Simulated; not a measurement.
Values are calculated unless marked as measured or tabulated.
All-electron atom: Al9+ in [He] 2s1.75 3d0.25 (fractional occupations, a model configuration). Code: a radial shooting solver on a logarithmic mesh with Libxc functionals. Model: non-relativistic Kohn-Sham, r2SCAN, spin-polarised, spherical densities, point nucleus; open shells are filled with parallel spins first; meta-GGA in the generalised Kohn-Sham scheme.

Radial electron density D(r) = 4 pi r^2 rho(r):

r (bohr),D(r) (e/bohr),spin D(r)
0.007364,0.8090,0.00940
0.00914,1.190,0.0138
0.01134,1.731,0.0201
0.01408,2.483,0.0287
0.01761,3.545,0.0408
0.02186,4.889,0.0559
0.02713,6.565,0.0743
0.03367,8.529,0.0948
0.04179,10.64,0.115
0.05186,12.60,0.130
0.06437,14.01,0.133
0.07989,14.39,0.118
0.09915,13.39,0.0830
0.1231,11.04,0.0358
0.1527,7.894,0.00180
0.1895,4.958,0.0198
0.2371,3.174,0.131
0.2943,2.969,0.320
0.3653,3.590,0.522
0.4533,3.921,0.635
0.5626,3.321,0.607
0.6983,2.097,0.487
0.8667,1.010,0.364
1.076,0.4252,0.262
1.335,0.1842,0.161
1.657,0.07187,0.0702
2.056,0.01895,0.0189
2.552,0.002749,0.00275
3.167,0.0001865,0.000186

D(r) has 2 maxima, at r = 0.0768, 0.443 bohr, and minima at 0.272 bohr, inside which lie 2.07 electrons.

Timing: the calculation behind this took 0.06 s of wall time on one thread of Arm Neoverse V2. The host was shared with other jobs, which can slow a run.
